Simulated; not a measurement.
`[GaH2][Br]` + `C[N](C)[Mg][SH]` → `C[N](C)[GaH][Br]` + `[MgH][SH]`  (redistribution)

Program: an electronic-structure code. Geometries: PBE0-D4/def2-TZVP. ΔE: electronic, gas phase. CCSD(T)/CBS is the MP2 limit (def2-TZVPP, def2-QZVPP) plus CCSD(T) − MP2 in def2-TZVPP, frozen cores. DFT in def2-TZVPP. For Br, Ga, Mg outer-core shells are correlated without core-valence functions, which leaves a few kJ/mol of doubt a bond. Scalar relativity is left out up to krypton. Each species was taken in one conformer, which may not be the lowest.

Problem. Is it downhill or uphill in electronic energy at CCSD(T)/CBS, and by how much? (An estimate is asked.)

Solution. The calculation gave: Downhill: ΔE = -0.11 eV.

Problem. What do these levels give: LDA (SPW92), PBE-D4, revPBE-D4, BHLYP-D4, CAM-B3LYP-D4, BLYP, CAM-B3LYP, LC-ωPBE, RPA@PBE/def2-TZVPP, HF/def2-QZVPP, HF/CBS(def2), CCSD/CBS(def2)? (Best estimate.)

Solution. The program gave: LDA (SPW92) -0.22, PBE-D4 -0.14, revPBE-D4 -0.14, BHLYP-D4 -0.14, CAM-B3LYP-D4 -0.13, BLYP -0.01, CAM-B3LYP -0.08, LC-ωPBE -0.09, RPA@PBE/def2-TZVPP -0.16, HF/def2-QZVPP -0.03, HF/CBS(def2) -0.03, CCSD/CBS(def2) -0.09 eV.

Largest T1 diagnostic among the species: 0.012.

From BLYP to BHLYP (50 % exact exchange), in def2-TZVPP and without D4, ΔE moves by −0.04 eV. In def2-TZVPP, CCSD(T) changes the Hartree–Fock value by −0.11 eV (the triples alone add −0.03 eV) and MP2 changes it by −0.10 eV. The D4 term adds −0.10 eV with B3LYP and −0.05 eV with PBE0; it sums over pairs of atoms, weighted by their polarisabilities, and B3LYP, whose exchange is more repulsive, gets the larger term.

B3LYP here is the variant with VWN-RPA as its local correlation; programs differ in this.

Wall-clock times of runs on species here (4 to 12 atoms): revPBE-D4/def2-TZVPP single point (4 runs), 0.55 to 13 s each on 2 to 4 threads, plus one NVIDIA H100 GPU for one of the runs; PBE0-D4/def2-TZVP vibrational analysis (3 runs), 12 s to 2.7 min each on 2 to 4 threads. The processor wasn't recorded. Some GPUs were shared with other jobs. The program was a development build.
